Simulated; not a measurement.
Reactions of H5NSeSi (`N[SiH2][SeH]`).

Calculated with an electronic-structure code (gas phase, PBE0-D4/def2-TZVP geometries, no zero-point term in ΔE). CBS: MP2 limit from def2 TZ/QZ plus the TZ coupled-cluster correction, frozen cores. This one scheme is used for every species. For Se outer-core shells are correlated without core-valence functions, which leaves a few kJ/mol of doubt a bond. Scalar relativity is left out up to krypton. Each species was taken in one conformer, which may not be the lowest.

| reaction | HF/CBS(def2) (kcal/mol) |
| --- | --- |
| `N[SiH2][SeH]` + `C[SiH2]O` → `C[SiH2]O[SiH2]N` + H₂Se | -18.8 |
| `N[SiH2][SeH]` + `C=C=CF` → `[SiH3][SeH]` + `C=C=C(N)F` | 23.4 |
| `N[SiH2][SeH]` + H–F → `N[SiH2]F` + H₂Se | -26.6 |
| `N[SiH2][SeH]` + `CB(Cl)CF` → `N[SiH](F)[SeH]` + `CB(C)Cl` | -59.4 |
| `N[SiH2][SeH]` + `N[SiH](N)Cl` → `N[SiH2]N[SiH](N)Cl` + H₂Se | -1.0 |
| `N[SiH2][SeH]` + `[AlH2][O]P` → `N[SiH2]OP` + `[AlH2][SeH]` | -6.7 |
| `N[SiH2][SeH]` + `OPO` → `OP(O)[SeH]` + `N[SiH3]` | 12.9 |
| `N[SiH2][SeH]` + H₂Se → `[SeH][SiH2][SeH]` + NH₃ | 0.4 |
| `N[SiH2][SeH]` + `N[SiH](S)Cl` → `N[SiH2]S[SiH](N)Cl` + H₂Se | 1.4 |
| `N[SiH2][SeH]` + CH₃OH → `CO[SiH2]N` + H₂Se | -12.6 |

(1) Give the CCSD(T)/CBS values in the same order. (Best estimate.)

Largest T1 diagnostic: 0.014, for `[AlH2][O]P`.

Results:

(1) Computed: -13.9, 23.8, -19.8, -60.3, -1.0, -6.1, 11.0, -3.3, -1.5, -9.2 kcal/mol.

Wall times of runs on species here (2 to 14 atoms): PBE0-D4/def2-TZVP relaxation (26 runs), 0.76 s to 2.2 min each on 2 to 4 threads, plus one NVIDIA H100 GPU for 3 of the runs; PBE0-D4/def2-TZVP vibrational analysis (22 runs), 1.2 s to 3.1 min each on 2 to 4 threads. They ran on various AMD EPYC, Arm Neoverse and Intel Xeon processors (where recorded). Some hosts and some GPUs were shared with other jobs. The program was a development build.
